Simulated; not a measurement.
He+, configuration 1s1.

All-electron calculation, scalar-relativistic Kohn-Sham, PBEsol, spin-unpolarised, spherical densities, point nucleus; without spin polarisation the odd electron is poorly described. Program: a radial shooting solver on a logarithmic mesh with Libxc functionals.

Energy parts (hartree):
total: -1.88056
kinetic: 1.86255
electron-nucleus: -3.85912
Hartree: 0.59773
exchange-correlation: -0.48172

Orbitals (lengths in bohr, moments of r in powers of bohr; <r^-3> diverges for s and p1/2; r(max) is where P^2 peaks):
| orbital | occ. | eigenvalue (hartree) | <r^2> | <r^-3> | <r^4> | r(max) |
|---|---|---|---|---|---|---|
| 1s | 1 | -1.42014 | 0.8385 | - | 1.832 | 0.5114 |

The highest occupied level is 1s at -38.644 eV. For comparison, the ionisation energy in NIST's Atomic Spectra Database is 54.418 eV (theoretical). In exact Kohn-Sham theory the highest level is minus the ionisation energy, but local and semilocal functionals leave it too shallow, through self-interaction and a potential that decays too fast; potentials with the right tail come closer. The density falls to 0.001 e/bohr^3 at r = 2.04 bohr. Summed over all electrons, <r^2> = 0.8385 bohr^2, which gives a Langevin (diamagnetic) susceptibility term of -0.664 x 10^-6 cm^3/mol.

Timing: the run behind this took 0.03 s of wall time on one thread (processor not recorded).
